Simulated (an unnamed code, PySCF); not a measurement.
C2H6AlFIN, SMILES C[N](C)[Al]([F])[I]. Atoms are numbered in the order given.

```xyz
12

Al     0.4016     0.3253    -0.8551
F      1.7615     0.1732    -1.7981
I      0.2478    -0.9235     1.2508
N     -0.8916     1.3892    -1.4103
C     -0.7902     2.1194    -2.6541
C     -2.1271     1.6236    -0.7037
H     -1.6039     1.8473    -3.3538
H     -0.8514     3.2127    -2.4909
H      0.1662     1.9094    -3.1561
H     -2.2531     2.6930    -0.4463
H     -3.0056     1.3278    -1.3091
H     -2.1621     1.0498     0.2348
```

The structure is a stationary point at PBE0-D3(BJ)/def2-SVP. The def2 effective core potentials stand for the cores of I; spin–orbit coupling is left out. One conformer was computed; it need not be the lowest.

Two levels are set side by side: PBE-D3(BJ)/def2-SVP (unnamed code) and PBE0-D3(BJ)/def2-SVP (unnamed code). Each level has its own optimised geometry; the coordinates shown are those of the second. Frequencies come from the Hessian of PySCF at each geometry. Differences are taken from unrounded values.

```tsv
quantity	PBE0-D3(BJ)	PBE-D3(BJ)	PBE-D3(BJ) minus PBE0-D3(BJ)
mean bond length (Å)	1.400	1.411	0.011
bond Al1–F2 (Å)	1.662	1.677	0.015
bond Al1–I3 (Å)	2.453	2.471	0.017
bond Al1–N4 (Å)	1.764	1.780	0.016
bond N4–C5 (Å)	1.446	1.455	0.009
bond N4–C6 (Å)	1.442	1.451	0.009
bond C5–H7 (Å)	1.107	1.116	0.009
bond C5–H8 (Å)	1.107	1.116	0.009
bond C5–H9 (Å)	1.100	1.108	0.008
bond C6–H10 (Å)	1.107	1.116	0.009
bond C6–H11 (Å)	1.107	1.116	0.009
bond C6–H12 (Å)	1.101	1.109	0.008
highest harmonic wavenumber (cm⁻¹)	3143	3053	-89
mean harmonic wavenumber (cm⁻¹)	1264	1221	-43
zero-point energy (kcal/mol)	54.21	52.38	-1.83
```

Exact exchange shortens and stiffens bonds; PBE has none. Differences between two approximate levels are no errors against the true value.
